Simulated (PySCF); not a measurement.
From one molecule to another.

First species: tert-butylbenzene, C10H14.
SMILES with atom numbers: `[CH3:1][C:2]([CH3:3])([CH3:4])[c:5]1[cH:6][cH:7][cH:8][cH:9][cH:10]1` (hydrogens: H11, H12, H13 on C1; H14, H15, H16 on C3; H17, H18, H19 on C4; H20 on C6; H21 on C7; H22 on C8; H23 on C9; H24 on C10)

Structure used (GFN2-xTB), in Å, numbered top down from 1:
```xyz
24
C10H14 angstrom
C     -1.6948   -1.0394   -0.8823
C     -1.1138    0.1621   -0.1234
C     -1.3242    1.4435   -0.9422
C     -1.8769    0.3075    1.1959
C      0.3775   -0.0546    0.0848
C      0.9642   -0.1099    1.3431
C      2.3274   -0.3064    1.4908
C      3.1387   -0.4530    0.3816
C      2.5703   -0.4014   -0.8793
C      1.2098   -0.2050   -1.0219
H     -1.2448   -1.1422   -1.8659
H     -1.5143   -1.9581   -0.3279
H     -2.7686   -0.9182   -1.0107
H     -0.8797    2.2943   -0.4301
H     -2.3873    1.6349   -1.0725
H     -0.8703    1.3640   -1.9259
H     -2.9345    0.4600    0.9892
H     -1.5187    1.1642    1.7623
H     -1.7800   -0.5886    1.8048
H      0.3661    0.0002    2.2331
H      2.7549   -0.3446    2.4828
H      4.2018   -0.6056    0.4967
H      3.1904   -0.5146   -1.7572
H      0.7952   -0.1692   -2.0184
```

Second species: C₅H₁₁FOSi.
Numbering: `[CH3:1]/[C:2](=[CH:3]/[F:4])[SiH2:5][CH2:6][CH2:7][OH:8]` (hydrogens: H9, H10, H11 on C1; H12 on C3; H13, H14 on Si5; H15, H16 on C6; H17, H18 on C7; H19 on O8)

Cartesian coordinates in Å at the GFN2-xTB level; atoms count from 1:
```xyz
19
C5H11FOSi angstrom
C     -2.2873    0.6364    0.6173
C     -1.6283   -0.5678    0.0206
C     -2.3708   -1.5987   -0.3395
F     -1.8303   -2.7076   -0.8908
Si     0.2530   -0.6416   -0.2528
C      1.0498    0.7555    0.7720
C      2.4630    0.9197    0.2469
O      2.9324   -0.3777   -0.0556
H     -1.8886    0.8245    1.6123
H     -3.3655    0.5053    0.6909
H     -2.0839    1.5140    0.0060
H     -3.4458   -1.6940   -0.2502
H      0.4911   -0.3947   -1.6820
H      0.7309   -1.9522    0.1740
H      1.0843    0.4715    1.8225
H      0.5213    1.7037    0.7061
H      2.4497    1.5348   -0.6633
H      3.1249    1.4054    0.9789
H      3.7900   -0.3273   -0.4902
```

Levels: PBE0/pcSseg-1 for dipole moment, HOMO energy, LUMO energy and HOMO–LUMO gap; GFN2-xTB for rotational constant A and rotational constant C. Geometries: GFN2-xTB. Each structure is a single optimised conformer of the isolated species, non-relativistic unless stated. Electronic properties by PySCF.

Dipoles, sizes and rotational constants follow the conformer. The torsions of the flexible species, by atom-mapped SMILES:
- `[CH3:1][C:2]([CH3:3])([CH3:4])[c:5]1[cH:6][cH:7][cH:8][cH:9][cH:10]1`: C1–C2–C5–C6 -120°
- `[CH3:1]/[C:2](=[CH:3]/[F:4])[SiH2:5][CH2:6][CH2:7][OH:8]`: C1–C2–Si5–C6 16°, C2–Si5–C6–C7 -165°, Si5–C6–C7–O8 -38°, H–O8–C7–C6 173°

(1) Which has the higher HOMO–LUMO gap?

(2) Which has the higher rotational constant A?

(3) Which has the higher dipole moment?

(4) Which has the higher LUMO energy?

(5) Which has the higher rotational constant C?

Results:

(1) The second: 7.34 eV against 6.90 eV, a difference of 0.44 eV.

(2) The second: 2.980 GHz against 2.586 GHz, a difference of 0.394 GHz.

(3) The second: 3.01 D against 0.42 D, a difference of 2.59 D.

(4) The second: 0.35 eV against -0.09 eV, a difference of 0.44 eV.

(5) The first: 0.829 GHz against 0.686 GHz, a difference of 0.143 GHz.

On the first: The dipole equals about 1.4 × 10⁻³⁰ C·m (1 D = 3.33564 × 10⁻³⁰ C·m).

On the second: The dipole matches unit charges of opposite sign 0.63 Å apart (1 e·Å = 4.8032 D).

Time and hardware: of two timed runs behind this (PBE0/pcSseg-1 NMR shielding; inputs of 19 to 24 atoms), the shorter took 33 s of wall time and the longer 52 s, on one thread of Arm Neoverse V1 (where recorded). Some hosts were shared with other jobs, which can slow a run.
